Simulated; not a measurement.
The first iterations of a band of AlClH4OSi (8 atoms, charge 0, multiplicity 1).

These are results of RKS B3LYP-D4/6-31G* in the program, not measurements.

```json
{
  "movable images": "9",
  "climbing image": "yes",
  "spring": "5.0 eV/Å²",
  "optimiser": "quadratic models (default)",
  "start path": "through a guess of the saddle point",
  "force threshold": "0.03 eV/Å",
  "iteration limit": "41",
  "end points": "relaxed"
}
```

Initial state:

```xyz
8
Properties=species:S:1:pos:R:3
Al 0.561 0.077 -0.273
O 0.430 -0.216 1.387
Si -0.324 -0.508 2.827
H -1.421 -1.499 2.657
H 0.662 -1.049 3.798
H -0.896 0.751 3.376
H 1.959 0.228 -0.961
Cl -1.206 0.237 -1.416
```

Final state:

```xyz
8
Properties=species:S:1:pos:R:3
Al 0.335 0.267 -1.080
O 0.815 -0.231 0.991
Si -0.177 -0.448 2.388
H -1.101 -1.579 2.179
H 0.798 -0.779 3.462
H -0.875 0.811 2.711
H 1.764 -0.363 1.144
Cl -1.795 0.341 -0.400
```

| iteration | highest image above the first end (eV) | largest band force component (eV/Å) |
| --- | --- | --- |
| 1 | 4.777 | 6.669 |
| 2 | 3.883 | 2.490 |
| 3 | 3.591 | 1.427 |
| 4 | 3.099 | 0.732 |
| 5 | 3.168 | 0.696 |
| 6 | 3.244 | 1.230 |
| 7 | 3.168 | 1.578 |
| 8 | 3.055 | 0.756 |

**Question.** Does the band converge within its limit, and where does its top end?

**Answer.** The forces met the threshold. It ended after 26 iterations with the highest image 3.004 eV above the first end. Neighbouring images differ by up to 1.5 eV, so the band resolves the path poorly. A vibrational analysis at the climbing image gives one clearly imaginary mode, 1478i cm⁻¹: a first-order saddle point. The orbitals stay closed-shell, which can raise the energy where a bond breaks towards radicals; this wasn't checked here.

Run time: 15 min on 1 thread of Arm Neoverse V1 (shared host), peak memory 0.16 GiB.
